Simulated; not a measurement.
Excited configurations of U LXXXVI: one electron is placed in a higher orbital outside [He] 2s2 2p2. The ground configuration is [He] 2s2 2p3. Calculated with a radial shooting solver on a logarithmic mesh with Libxc functionals: non-relativistic Kohn-Sham, PBE, spin-unpolarised, spherical densities, point nucleus; relativity is left out, which matters for an element this heavy. Excitation = E - E(ground); binding = E(ion) - E, where the ion is the core of charge +86; n* = 86/sqrt(2 binding) in atomic units, and the quantum defect is n - n*.

| outer orbital | excitation (eV) | binding (eV) | n* | quantum defect | eigenvalue (eV) | <r> (bohr) |
|---|---|---|---|---|---|---|
| 3d | 14778.6 | 11277.8 | 2.987 | 0.013 | -11183.3 | 0.1207 |
| 4s | 19625.0 | 6431.3 | 3.956 | 0.044 | -6395.7 | 0.2731 |
| 4f | 19763.1 | 6293.2 | 3.999 | 0.001 | -6242.6 | 0.2088 |
| 5p | 21981 | 4075.8 | 4.969 | 0.031 | -4053.9 | 0.4192 |
| 6s | 23218 | 2838.7 | 5.954 | 0.046 | -2824.4 | 0.6185 |
| 6p | 23231 | 2825.4 | 5.968 | 0.032 | -2810.7 | 0.6098 |
| 6d | 23245 | 2811.8 | 5.982 | 0.018 | -2796.2 | 0.5895 |
| 7d | 23991 | 2065.0 | 6.981 | 0.019 | -2054.2 | 0.8153 |
| 7f | 23997 | 2059.2 | 6.991 | 0.009 | -2047.9 | 0.7828 |

The Delta-SCF ionisation energy is 26056 eV (NIST Atomic Spectra Database: 26590 eV, theoretical). Self-interaction in the functional shifts the binding energies and quantum defects, so they are the method's values and not measured ones. Relativity is left out here, which matters for elements this heavy. Spin polarisation and multiplet splitting are left out, so open shells lie too high by an amount that depends on their filling.

Beside tabulated values, note that spin-unpolarised runs miss the spin-polarisation part of the exchange energy of open shells.

Timing: 11 timed runs behind this took 0.02 to 0.03 s of wall time each (median 0.03 s), on one thread (processor not recorded).
